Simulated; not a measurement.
Isolated molecules relaxed with PBE0-D4/def2-TZVP; ΔE leaves out vibrations. CCSD(T)/CBS is the MP2 limit (def2-TZVPP, def2-QZVPP) plus CCSD(T) − MP2 in def2-TZVPP, frozen cores. DFT in def2-TZVPP. B3LYP here is the variant with VWN-RPA as its local correlation; programs differ in this. One conformer a species, not always the lowest.

Reaction (ligand exchange at a B–C bond): `BS/C=C/BC` + `O[SiH2]F` → `CBO[SiH2]F` + `BSC=C`

`BS/C=C/BC`:

Cartesian coordinates in Å:
```
B 1.156 -1.569 -2.736
S -0.116 -2.001 -1.595
C -0.128 -0.687 -0.441
C -0.965 -0.633 0.604
B -0.952 0.540 1.606
C 0.003 1.771 1.528
H 1.773 -0.558 -2.597
H 1.347 -2.334 -3.627
H 0.601 0.093 -0.637
H -1.666 -1.457 0.728
H -1.738 0.503 2.514
H -0.595 2.689 1.489
H 0.714 1.793 0.700
H 0.567 1.850 2.465
```

`O[SiH2]F`:

Cartesian coordinates in Å:
```
O -0.367 0.533 -1.096
Si -0.080 -0.160 0.351
F 0.835 0.778 1.262
H 0.344 0.591 -1.734
H -1.391 -0.305 1.009
H 0.659 -1.436 0.208
```

`CBO[SiH2]F`:

Z-matrix (Å, degrees):
```
C
B 1 1.556
H 1 1.096 2 110.0
H 1 1.096 2 109.7 3 -115.1
H 1 1.091 2 113.8 3 122.6
O 2 1.363 1 120.6 3 -123.2
H 2 1.207 1 121.5 3 56.6
Si 6 1.637 2 131.8 1 -177.5
F 8 1.591 6 108.3 2 101.6
H 8 1.479 6 110.8 2 -16.6
H 8 1.475 6 108.1 2 -141.8
```

`BSC=C`:

Cartesian coordinates in Å:
```
B -1.318 -1.369 0.912
S -0.587 0.224 1.008
C 0.445 0.331 -0.409
C 1.175 1.404 -0.675
H -1.062 -2.104 0.008
H -2.068 -1.653 1.793
H 0.442 -0.544 -1.051
H 1.174 2.275 -0.028
H 1.801 1.437 -1.558
```

**Question.** Is it downhill or uphill in electronic energy at CCSD(T)/CBS, and by how much? (Best estimate.)

**Answer.** Computed: Downhill: ΔE = -106.8 kJ/mol.

**Question.** What do these levels give: PBE-D4, r2SCAN-D4, B3LYP-D4, PBE, r2SCAN, B3LYP, HF/def2-TZVPP, SCS-MP2/def2-TZVPP, CCSD/def2-TZVPP, HF/def2-QZVPP, MP2/def2-QZVPP, HF/CBS(def2)? (An estimate is asked.)

**Answer.** Computed: PBE-D4 -98.0, r2SCAN-D4 -104.1, B3LYP-D4 -107.8, PBE -99.7, r2SCAN -104.7, B3LYP -110.2, HF/def2-TZVPP -121.3, SCS-MP2/def2-TZVPP -108.2, CCSD/def2-TZVPP -110.6, HF/def2-QZVPP -122.2, MP2/def2-QZVPP -103.3, HF/CBS(def2) -122.3 kJ/mol.

Largest T1 diagnostic among the species: 0.014.

In def2-TZVPP, CCSD(T) changes the Hartree–Fock value by +13.3 kJ/mol (the triples alone add +2.7 kJ/mol) and MP2 changes it by +17.6 kJ/mol. From PBE to PBE0 (25 % exact exchange), in def2-TZVPP and without D4, ΔE moves by −3.1 kJ/mol.

Wall times of runs on species here (6 to 14 atoms): PBE-D4/def2-TZVPP single point (4 runs), 1.5 to 3.1 s each on 2 to 4 threads; PBE0-D4/def2-TZVPP single point (4 runs), 1.4 to 3.6 s each on 2 to 4 threads; r2SCAN-D4/def2-TZVPP single point (4 runs), 2.9 to 5 s each on 2 to 4 threads; MP2/def2-QZVPP single point (4 runs), 7.5 to 38 s each on 2 to 4 threads; PBE0-D4/def2-TZVP vibrational analysis (2 runs), 38 s to 1.8 min each on 2 threads; CCSD(T)/def2-TZVPP single point (4 runs), 16 s to 11 min each on 2 to 4 threads. They ran on AMD EPYC 7B13 or Arm Neoverse V1 (where recorded). Some hosts were shared, so the times are rough. The program was a development build.
